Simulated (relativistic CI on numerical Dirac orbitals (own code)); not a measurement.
## Electric-dipole lines of Md23+

Computed by Dirac-Coulomb-Breit CI, orbitals from a KLI potential per configuration, model QED, unscaled Slater integrals (own radial code, finite nucleus).

Configurations in the expansion (outside the closed core [Kr] 4d10 4f14): 5s2 5p6 5d10, 5s2 5p6 5d9 5f, 5s2 5p6 5d9 6s, 5s2 5p6 5d9 5g, 5s2 5p5 5d10 5f, 5s2 5p6 5d9 6p, 5s2 5p6 5d9 6d, 5s2 5p5 5d10 5g, 5s 5p6 5d10 5f, 5s2 5p5 5d10 6s, 5s2 5p6 5d9 7s, 5s2 5p6 5d9 6f, 5s2 5p6 5d9 7p, 5s 5p6 5d10 5g, 5s2 5p5 5d10 6p, 5s2 5p6 5d9 7d, 5s2 5p6 5d9 6g, 5s2 5p6 5d9 8s, 5p6 5d10 5f2, 5p6 5d9 5f3, 5p6 5d9 5f2 6s, 5p6 5d9 5f2 5g, 5p5 5d10 5f3, 5p6 5d9 5f2 6p, 5p6 5d9 5f2 6d. Double excitations out of closed p, d and f shells are left out; levels of such configurations are missing from the list, as are those of other unlisted configurations, and high levels can miss mixing partners. These lack a partner that the ground configuration has and come out too high: 5s2 5p5 5d10 5g, 5s2 5p5 5d10 6s, 5s2 5p6 5d9 7s, 5s2 5p6 5d9 6f, 5s2 5p6 5d9 7p.

```tsv
λ vac (Å)	Lower	Upper	A (s⁻¹)	gf	Branching (%)
49.595	5s2 5p6 5d9 5f 1H°_5 [22]	5s2 5p5 5d10 5f 3G_4 [155]	2.02e+12	6.70e+00	56.6
55.917	5s2 5p6 5d10 1S_0 [1]	5s2 5p6 5d9 6p 1P°_1 [32]	1.23e+12	1.73e+00	90.3
60.636	5s2 5p6 5d10 1S_0 [1]	5s2 5p6 5d9 5f 1P°_1 [29]	5.56e+12	9.19e+00	99.7
62.885	5s2 5p6 5d10 1S_0 [1]	5s2 5p6 5d9 5f 1P°_1 [27]	2.59e+12	4.61e+00	99.8
74.783	5s2 5p6 5d9 5f 3P°_1 [5]	5s2 5p5 5d10 5f 3D_2 [74]	6.30e+11	2.64e+00	30.4
75.007	5s2 5p6 5d9 5f 3P°_1 [5]	5s2 5p5 5d10 5f 3D_1 [73]	1.01e+12	2.55e+00	43.8
76.150	5s2 5p6 5d9 5f 3D°_2 [7]	5s2 5p5 5d10 5f 3D_2 [74]	8.90e+11	3.87e+00	42.9
77.372	5s2 5p6 5d9 5f 3F°_3 [8]	5s2 5p5 5d10 5f 3F_3 [72]	6.63e+11	4.17e+00	37.6
77.549	5s2 5p6 5d9 5f 3H°_5 [6]	5s2 5p5 5d10 5f 1G_4 [70]	5.04e+11	4.09e+00	35.1
77.621	5s2 5p6 5d9 5f 3G°_4 [10]	5s2 5p5 5d10 5f 3F_3 [72]	5.85e+11	3.70e+00	33.2
77.809	5s2 5p6 5d9 5f 3F°_4 [12]	5s2 5p5 5d10 5f 3F_4 [76]	5.58e+11	4.56e+00	35.2
77.816	5s2 5p6 5d9 5f 3H°_6 [9]	5s2 5p5 5d10 5f 3G_5 [71]	5.28e+11	5.27e+00	38.5
78.406	5s2 5p6 5d9 5f 3G°_5 [13]	5s2 5p5 5d10 5f 3F_4 [76]	5.40e+11	4.48e+00	34.1
78.972	5s2 5p6 5d9 6s 1D_2 [4]	5s2 5p5 5d10 6s 1P°_1 [63]	1.05e+12	2.95e+00	37.6
79.155	5s2 5p6 5d9 6s 3D_3 [2]	5s2 5p5 5d10 6s 3P°_2 [58]	1.02e+12	4.81e+00	86.6
79.452	5s2 5p6 5d9 5f 3F°_4 [12]	5s2 5p5 5d10 5f 3G_5 [71]	3.94e+11	4.10e+00	28.7
80.921	5s2 5p6 5d9 5f 3H°_4 [18]	5s2 5p6 5d9 5g 3I_5 [79]	9.18e+11	9.91e+00	97.0
81.110	5s2 5p6 5d9 5f 3G°_4 [10]	5s2 5p6 5d9 5g 1H_5 [67]	6.56e+11	7.12e+00	68.7
81.148	5s2 5p6 5d9 5f 3H°_5 [6]	5s2 5p6 5d9 5g 3I_6 [65]	8.95e+11	1.15e+01	96.7
81.255	5s2 5p6 5d9 5f 3G°_3 [21]	5s2 5p6 5d9 5g 3H_4 [84]	6.89e+11	6.14e+00	67.4
82.787	5s2 5p6 5d9 5f 3G°_4 [24]	5s2 5p6 5d9 5g 3H_5 [83]	8.64e+11	9.76e+00	83.3
82.872	5s2 5p6 5d9 5f 3H°_6 [9]	5s2 5p6 5d9 5g 3I_7 [61]	8.79e+11	1.36e+01	100.0
83.144	5s2 5p6 5d9 5f 1H°_5 [22]	5s2 5p6 5d9 5g 1I_6 [80]	8.93e+11	1.20e+01	99.8
83.304	5s2 5p6 5d9 5f 3G°_5 [13]	5s2 5p6 5d9 5g 3H_6 [68]	8.05e+11	1.09e+01	88.2
158.70	5s2 5p6 5d9 6s 3D_3 [2]	5s2 5p6 5d9 6p 3D°_3 [33]	9.17e+10	2.42e+00	58.6
163.21	5s2 5p6 5d9 6s 3D_3 [2]	5s2 5p6 5d9 6p 3F°_4 [30]	1.45e+11	5.22e+00	100.0
164.13	5s2 5p6 5d9 6s 1D_2 [4]	5s2 5p6 5d9 6p 1D°_2 [31]	1.16e+11	2.35e+00	83.3
169.97	5s2 5p6 5d9 6d 3G_4 [39]	5s2 5p6 5d9 6f 3H°_5 [92]	2.39e+11	1.14e+01	89.7
182.35	5s2 5p6 5d9 6d 3G_5 [43]	5s2 5p6 5d9 6f 3H°_6 [96]	2.16e+11	1.40e+01	92.3
201.17	5s2 5p6 5d9 6p 3F°_4 [30]	5s2 5p6 5d9 6d 3G_5 [43]	1.27e+11	8.46e+00	39.5
```

Terms are leading LS components. Brackets give the number of a level in order of energy, since labels repeat. The list gives strong lines, with weight on those to low levels, without lines whose two gauges differ by over a factor of 2.5, among the lowest 195 of 4184 levels, so that lines to higher ones, which can be the strongest, are missing. Levels whose partners in the same complex of configurations lie outside the list can be far off, and so can their lines. Rates are taken at the computed energies, electric ones in the length gauge.

At this charge energies of transitions that change n are usually good to better than 1 %, and those within a shell (Δn = 0) to a few per cent.

LS names give the leading component of a level, which can be under half, so a name can repeat, a term be missing and a line seem to break the LS rules.

Time and hardware: the calculation behind this took 7.7 s on one thread of Intel Xeon Platinum 8259CL (Skylake/Cascade Lake). The host was shared with other jobs, which can slow a run.
